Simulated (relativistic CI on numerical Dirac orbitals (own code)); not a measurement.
Lv78+: sensitivity of the levels to the model

Base calculation: Dirac-Coulomb-Breit CI, separate exchange-only KLI orbitals for each configuration, QED by a radiative potential, unscaled Slater integrals.

Configuration list (outside the closed core [Ar] 3d10): 4s2 4p6 4d2, 4s2 4p6 4d 4f, 4s2 4p5 4d3, 4s2 4p5 4d2 4f, 4s 4p6 4d3, 4s 4p6 4d2 4f, 4s2 4p6 4f 5s, 4s2 4p6 4d 5s, 4s2 4p6 4d 5p, 4s2 4p5 4d2 5s, 4s2 4p6 4d 5d, 4s2 4p6 4d 5f, 4s2 4p6 5s 5p, 4s2 4p6 4d 5g, 4s2 4p6 4d 6s, 4s2 4p6 4d 7s, 4s2 4p6 4f2, 4s2 4p5 4f3, 4s 4p6 4f3, 4p6 4d4, 4p5 4d5, 4p5 4d4 4f, 4s2 4p6 4f 5p, 4s2 4p5 4f2 5p, 4s 4p6 4f2 5p, 4s2 4p6 5s2, 4s2 4p5 4f 5s2, 4s 4p6 4f 5s2, 4s2 4p6 5p2, 4s2 4p5 4f 5p2, 4s 4p6 4f 5p2, 4s 4p6 4d 5s2, 4s 4p5 4d 4f 5s2, 4p6 4d 4f 5s2, 4p6 4d2 5s2, 4p5 4d3 5s2, 4p5 4d2 4f 5s2. Double excitations out of closed p, d and f shells are left out; levels of such configurations are missing from the list, as are those of other unlisted configurations, and high levels can miss mixing partners. These lack a partner that the ground configuration has and come out too high: 4s2 4p5 4d2 5s.

Variants: (1) valence Slater integrals scaled by 0.9; (2) configuration mixing switched off; (3) one mean potential for all configurations. Shifts of the energy above 4s2 4p6 4d2 3F_2, in eV, for the lowest level and the first level of each name with at least 55 % of one term (blank where a level changes its place among those of its configuration and J or its character, or is not in the variant):

| Level | Base | Δ(1) | Δ(2) | Δ(3) |
| --- | --- | --- | --- | --- |
| 4s2 4p6 4d2 3F_2 | 0.000 | 0.000 | 0.000 | 0.000 |
| 4s2 4p6 4d2 3P_0 | 17.899 | -1.680 | +0.387 | +0.001 |
| 4s2 4p6 4d2 3F_3 | 189.929 | +0.283 | +0.002 | 0.000 |
| 4s2 4p6 4d2 1G_4 | 200.565 | -0.782 | +0.298 | 0.000 |
| 4s2 4p6 4d2 3P_1 | 200.712 | -0.712 | +0.362 | +0.001 |
| 4s2 4p6 4d2 3F_4 | 385.832 | -0.016 | +0.141 | +0.001 |
| 4s2 4p6 4d2 1S_0 | 410.108 | -2.388 | -0.048 | +0.003 |
| 4s2 4p6 4d 4f 3H°_4 | 565.210 | +0.570 | -3.155 | -0.489 |
| 4s2 4p6 4d 4f 3H°_5 | 643.263 | -0.592 | -0.608 | -0.492 |
| 4s2 4p5 4d3 3I°_7 | 715.004 | +0.414 | -3.232 | -0.456 |

At this charge energies of transitions that change n are usually good to better than 1 %, and those within a shell (Δn = 0) to a few per cent.

Ionisation energy from the two ground configurations alone: base 6400.61 eV.

LS names give the leading component of a level, which can be under half, so a name can repeat, a term be missing and a line seem to break the LS rules.

Time and hardware: 4 timed runs behind this took 6.5 to 9.5 s of wall time each, on one thread of Intel Xeon Platinum 8375C (Ice Lake). The hosts were shared with other jobs, which can slow a run.
